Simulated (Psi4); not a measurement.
# Nuclear repulsion and electron count by hand

System: Cu$_{2}$ (SMILES [Cu][Cu]), singlet, geometry from GFN2-xTB (such geometries of metal compounds can be far from the true shape). Level: HF/def2-SVP in Psi4. Sums are taken with unrounded values, so a last digit can differ.

Coordinates (Å):

```
atom        x        y         z
----  -------  -------  --------
Cu1   0.00000  0.00000  -1.11239
Cu2   0.00000  0.00000   1.11239
```

Question: Work out the nuclear repulsion energy and the numbers of alpha and beta electrons.

Answer: In atomic units each pair adds Z_i Z_j / r_ij, with r in bohr (1 bohr = 0.529177 Å).
| pair | r (Å) | r (bohr) | Z_i Z_j | term (Eh) |
|---|---|---|---|---|
| Cu1-Cu2 | 2.2248 | 4.2042 | 841 | 200.0363 |
The sum is 200.0363 Eh; Psi4 gives 200.0363 Eh. The atomic numbers add up to 58, so at charge +0 there are 58 electrons; multiplicity 1 means 0 unpaired, so 29 alpha and 29 beta.
